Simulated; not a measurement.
`F[SiH2][SiH](F)F` + `C=C=N` → `C=C=N[SiH](F)F` + `F[SiH3]` at 400 K and 1 bar (cleavage of the Si–Si bond).

Computed with an electronic-structure code on PBE0-D4/def2-TZVP structures; ΔE is electronic, products minus reactants. CCSD(T)/CBS adds triple-zeta CCSD(T) − MP2 to the extrapolated MP2 energy (def2 sets, frozen cores). This one scheme is used for every species. One conformer a species, not always the lowest.

```
           species  CCSD(T)/CBS energy (Eh)  H − E (kJ/mol)  S (J/(mol·K))
`F[SiH2][SiH](F)F`               -879.52477           124.0          387.4
           `C=C=N`               -132.55079           133.3          267.3
  `C=C=N[SiH](F)F`               -621.39174           164.3          388.0
         `F[SiH3]`               -390.72345            88.0          253.9
```

H − E and S are ideal-gas, rigid-rotor, harmonic terms from PBE0-D4/def2-TZVP, for one conformer and one mirror image of each species. 1 Eh = 2625.50 kJ/mol, R = 8.31446 J/(mol·K).

Q: By hand: ΔE, ΔH, ΔS and ΔG.

A: ΔE = (-621.39174) + (-390.72345) − (-879.52477) − (-132.55079) = -0.03963 Eh = -104.0 kJ/mol. Δ(H − E) = 164.3 + 88.0 − 124.0 − 133.3 = -5.0, so ΔH = -109.0 kJ/mol. ΔS = 388.0 + 253.9 − 387.4 − 267.3 = -12.8 J/(mol·K). ΔG = -109.0 − 400 × (-12.8)/1000 = -103.9 kJ/mol.

Q: By hand: the equilibrium constant, and the temperature at which ΔG would vanish if ΔH and ΔS stayed fixed.

A: log₁₀ K = −ΔG/(RT ln 10) = 13.6. ΔG = 0 at ΔH/ΔS = 8516 K, far beyond where these terms or the molecules hold.

The number of gas molecules stays the same, so ΔS is small and ΔH decides. A doubt of 5 kJ/mol in ΔE shifts log₁₀ K by 0.7 here. Other conformers and mirror images would add mixing entropy, several J/(mol·K) or more a flexible species. Modes under 60 cm⁻¹, often nearly free rotors, make the harmonic entropy too high. These are equilibria of isolated gas molecules and say nothing of rates. Largest T1 diagnostic: 0.015 (customary marks: 0.02 for closed shells, 0.045 for open ones).

Wall times of runs on species here (5 to 9 atoms): PBE0-D4/def2-TZVP relaxation (4 runs), 2.8 to 43 s each; PBE0-D4/def2-TZVP vibrational analysis (4 runs), 7.5 to 80 s each. They ran on 2 to 4 threads of various AMD EPYC and Arm Neoverse processors (where recorded). Some hosts were shared with other jobs. The program was a development build.
